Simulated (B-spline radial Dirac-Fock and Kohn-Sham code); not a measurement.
## X-ray scattering factor of Es⁷¹⁺

System: the Es⁷¹⁺ ion, configuration [Ar] 3d10.

Method: configuration-average Dirac-Fock orbitals. Computed with a B-spline atomic structure program. f₀ is the Fourier transform of the spherical electron density, S the Waller-Hartree incoherent function, and s = sin θ/λ. The electron scattering factor follows from the Mott-Bethe formula f_e = 0.023934 Å⁻¹·(Z − f₀)/s².

| s (Å⁻¹) | f₀ | S | f_e (Å) |
| --- | --- | --- | --- |
| 0 | 28.000 | 0.000 | – |
| 0.07 | 27.987 | 0.011 | 346.862 |
| 0.09 | 27.979 | 0.018 | 209.855 |
| 0.11 | 27.968 | 0.027 | 140.502 |
| 0.13 | 27.956 | 0.038 | 100.614 |
| 0.16 | 27.933 | 0.057 | 66.442 |
| 0.19 | 27.905 | 0.080 | 47.135 |
| 0.23 | 27.861 | 0.118 | 32.186 |
| 0.28 | 27.795 | 0.174 | 21.738 |
| 0.34 | 27.698 | 0.256 | 14.762 |
| 0.41 | 27.562 | 0.370 | 10.171 |
| 0.5 | 27.352 | 0.547 | 6.859 |
| 0.6 | 27.074 | 0.780 | 4.782 |
| 0.72 | 26.679 | 1.109 | 3.339 |
| 0.88 | 26.058 | 1.622 | 2.254 |
| 1.06 | 25.243 | 2.288 | 1.571 |
| 1.28 | 24.103 | 3.205 | 1.094 |
| 1.55 | 22.541 | 4.439 | 0.762 |
| 1.87 | 20.544 | 5.978 | 0.537 |
| 2.26 | 18.050 | 7.859 | 0.379 |
| 2.73 | 15.177 | 9.999 | 0.269 |
| 3.3 | 12.161 | 12.301 | 0.191 |
| 4 | 9.360 | 14.673 | 0.134 |

f₀ starts at the number of electrons, 28, and has fallen to half at s ≈ 2.95 Å⁻¹. The sum of ⟨r²⟩ over the electrons is 0.3571 bohr². For an ion f_e diverges as s goes to zero, because of the net charge.
